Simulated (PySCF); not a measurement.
**C₆H₉NO₃: full NMR table**

* Formula: C6H9NO3
* SMILES: NC(=O)[C@@H]1COCCC1=O
* InChI: InChI=1S/C6H9NO3/c7-6(9)4-3-10-2-1-5(4)8/h4H,1-3H2,(H2,7,9)/t4-/m1/s1
* Point group of the computed structure: C1
* Degrees of unsaturation: 3
* Carbon signals: 6
* Proton signals: 9

Molfile (atoms numbered from 1):
```
C6H9NO3
     RDKit          3D

 19 19  0  0  0  0  0  0  0  0999 V2000
    2.8067    0.3261    0.4153 N   0  0  0  0  0  0  0  0  0  0  0  0
    1.9679   -0.5914   -0.1090 C   0  0  0  0  0  0  0  0  0  0  0  0
    2.3229   -1.5148   -0.8158 O   0  0  0  0  0  0  0  0  0  0  0  0
    0.4941   -0.4655    0.2908 C   0  0  2  0  0  0  0  0  0  0  0  0
   -0.3719   -1.2701   -0.6945 C   0  0  0  0  0  0  0  0  0  0  0  0
   -1.7332   -1.1977   -0.3842 O   0  0  0  0  0  0  0  0  0  0  0  0
   -2.2229    0.1060   -0.4934 C   0  0  0  0  0  0  0  0  0  0  0  0
   -1.5681    1.0186    0.5388 C   0  0  0  0  0  0  0  0  0  0  0  0
   -0.0618    0.9319    0.5202 C   0  0  0  0  0  0  0  0  0  0  0  0
    0.6254    1.9068    0.7376 O   0  0  0  0  0  0  0  0  0  0  0  0
    3.7686    0.2949    0.1007 H   0  0  0  0  0  0  0  0  0  0  0  0
    2.4065    1.1967    0.7588 H   0  0  0  0  0  0  0  0  0  0  0  0
    0.3949   -0.9530    1.2810 H   0  0  0  0  0  0  0  0  0  0  0  0
   -0.1823   -0.9032   -1.7224 H   0  0  0  0  0  0  0  0  0  0  0  0
   -0.0685   -2.3224   -0.6669 H   0  0  0  0  0  0  0  0  0  0  0  0
   -2.0448    0.5037   -1.5136 H   0  0  0  0  0  0  0  0  0  0  0  0
   -3.3104    0.0653   -0.3386 H   0  0  0  0  0  0  0  0  0  0  0  0
   -1.8841    0.6957    1.5468 H   0  0  0  0  0  0  0  0  0  0  0  0
   -1.8559    2.0731    0.4199 H   0  0  0  0  0  0  0  0  0  0  0  0
  1  2  1  0
  2  3  2  0
  2  4  1  0
  4  5  1  0
  5  6  1  0
  6  7  1  0
  7  8  1  0
  8  9  1  0
  9 10  2  0
  9  4  1  0
  1 11  1  0
  1 12  1  0
  4 13  1  1
  5 14  1  0
  5 15  1  0
  7 16  1  0
  7 17  1  0
  8 18  1  0
  8 19  1  0
M  END
```

PySCF 2.14.0 with density-fitted response routines calculation with geometry from PBE0-D3(BJ)/def2-SVP and GIAO KT2/pcSseg-1 shieldings; a single conformation, in vacuum, non-relativistic.

References, each an isolated molecule treated in the same way: $^{1}$H (σref 31.18), $^{13}$C (σref 183.22) vs TMS; NH3 for $^{15}$N (σref 264.30); H2O for $^{17}$O (σref 330.66).

| carbon | δC, type | δH (multiplicity) | HMBC from (2–3 bonds) | span of the C tensor (ppm) |
| --- | --- | --- | --- | --- |
| C2 | 156.7, C | – | H15, H14, H13 | 144 |
| C4 | 52.6, CH | 2.89 (m) | H15, H14, H18, H19 | 38 |
| C5 | 71.8, CH2 | H14 3.43 (m); H15 4.88 (m) | H17, H16, H13 | 89 |
| C7 | 70.2, CH2 | H16 3.51 (m); H17 4.28 (m) | H15, H14, H18, H19 | 86 |
| C8 | 44.3, CH2 | H18 2.38 (m); H19 2.11 (m) | H17, H16, H13 | 34 |
| C9 | 197.6, C | – | H15, H17, H16, H14, H13, H18, H19 | 192 |

Other nuclei:
```json
{"atoms": "H12", "nucleus": "$^{1}$H", "environment": "hydrogen on an amide-type nitrogen", "δ (ppm)": "7.64", "σ (ppm)": "23.54"}
{"atoms": "H11", "nucleus": "$^{1}$H", "environment": "hydrogen on an amide-type nitrogen", "δ (ppm)": "4.48", "σ (ppm)": "26.70"}
{"atoms": "N1", "nucleus": "$^{15}$N", "environment": "amide-type nitrogen", "δ (ppm)": "121.3", "σ (ppm)": "143.0"}
{"atoms": "O10", "nucleus": "$^{17}$O", "environment": "ketone oxygen", "δ (ppm)": "576.2", "σ (ppm)": "-245.6"}
{"atoms": "O3", "nucleus": "$^{17}$O", "environment": "amide-type carbonyl oxygen", "δ (ppm)": "387.1", "σ (ppm)": "-56.4"}
{"atoms": "O6", "nucleus": "$^{17}$O", "environment": "ether oxygen", "δ (ppm)": "58.1", "σ (ppm)": "272.5"}
```

Carbon types of the structure: 2 × C, 1 × CH, 3 × CH2, leaving 2 H on heteroatoms. δC 197.6: ketone carbonyl carbon; the double bond to the heteroatom, with no lone-pair donor beside it, deshields it most. δC 156.7: amide carbonyl carbon; lone-pair donation from the attached heteroatom keeps it upfield of a ketone carbonyl. δC 71.8, 70.2: sp3 CH2 bonded to O; pulled downfield by the heteroatom. δH 7.64, 4.48: hydrogen on an amide-type nitrogen; exchangeable; this is the value without hydrogen bonding to other molecules. δH 4.88, 4.28, 3.51, 3.43: hydrogen on an sp3 CH2 bonded to O; its carbon carries O, an electronegative neighbour.

OH/NH shifts are gas-phase values; hydrogen bonding in solution moves them, usually downfield. The two substituents on the amide-type nitrogen aren't averaged: C–N rotation is slow on the NMR time scale. Shifts are as computed. Against solution values, carbons near 30 ppm lie about +2 ppm off and those near 130 ppm about -5 ppm. Of 1211 compounds with measured shifts, 218 miss one by over three times the rms of a fit or turn the order of signals round; such compounds aren't used in these exercises. Hydrogen bonding in solution shields acid and N–H amide carbonyl oxygens by tens of ppm. Hydrogen bonding in solution deshields acid and N–H amide carbonyl carbons by as much as 10 ppm beyond these values. Unscaled 17O shifts of doubly bonded oxygen tend to come out too high, by tens of ppm or more. Experimental scales use liquid or dissolved standards, which lie at an offset from isolated NH3 (liquid NH3: subtract about 20 ppm) and H2O (liquid H2O: subtract about 36 ppm). Multiplicities follow the n + 1 count of equivalent neighbours, as no J values were calculated; m marks all less simple cases, F and P coupling included.

The KT2/pcSseg-1 NMR shielding run behind this (19 atoms in its input) took 99 s of wall time on one thread (processor not recorded).
